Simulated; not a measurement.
Neutral dubnium, 105 electrons, occupied as [Rn] 5f14 6d4 7s1 (not the ground configuration). All-electron calculation, scalar-relativistic Kohn-Sham, PBE, spin-unpolarised, spherical densities, point nucleus. Program: a radial shooting solver on a logarithmic mesh with Libxc functionals.

Unscreened Slater integrals over Kohn-Sham orbitals (hartree).

\begin{tabular}{lr}
integral & value \\ \hline
F0(6d,6d) & 0.34586 \\
F2(6d,6d) & 0.17134 \\
F4(6d,6d) & 0.11028 \\
F0(6d,7s) & 0.30738 \\
G2(6d,7s) & 0.12667 \\
F0(6d,5f) & 0.45678 \\
F2(6d,5f) & 0.11663 \\
F4(6d,5f) & 0.055758 \\
G1(6d,5f) & 0.048460 \\
G3(6d,5f) & 0.038571 \\
G5(6d,5f) & 0.029687 \\
F0(6d,6p) & 0.43141 \\
F2(6d,6p) & 0.18417 \\
G1(6d,6p) & 0.19155 \\
G3(6d,6p) & 0.11853 \\
F0(7s,7s) & 0.28575 \\
F0(7s,5f) & 0.36759 \\
G3(7s,5f) & 0.014992 \\
F0(7s,6p) & 0.35388 \\
G1(7s,6p) & 0.036758 \\
F0(5f,5f) & 1.0092 \\
F2(5f,5f) & 0.50509 \\
F4(5f,5f) & 0.33235 \\
F6(5f,5f) & 0.24516 \\
F0(5f,6p) & 0.73928 \\
F2(5f,6p) & 0.30594 \\
G2(5f,6p) & 0.17383 \\
G4(5f,6p) & 0.13202 \\
F0(6p,6p) & 0.63531 \\
F2(6p,6p) & 0.34662 \\
\end{tabular}

Derived for the open shells (J is the average intra-shell exchange parameter used in DFT+U). 6d: Racah B = F2/49 - 5 F4/441 = 0.002246 hartree, C = 35 F4/441 = 0.008752 hartree, C/B = 3.90, F4/F2 = 0.644, J = (F2 + F4)/14 = 0.02012 hartree.

Cost: the calculation behind this took 0.24 s on one thread (processor not recorded).
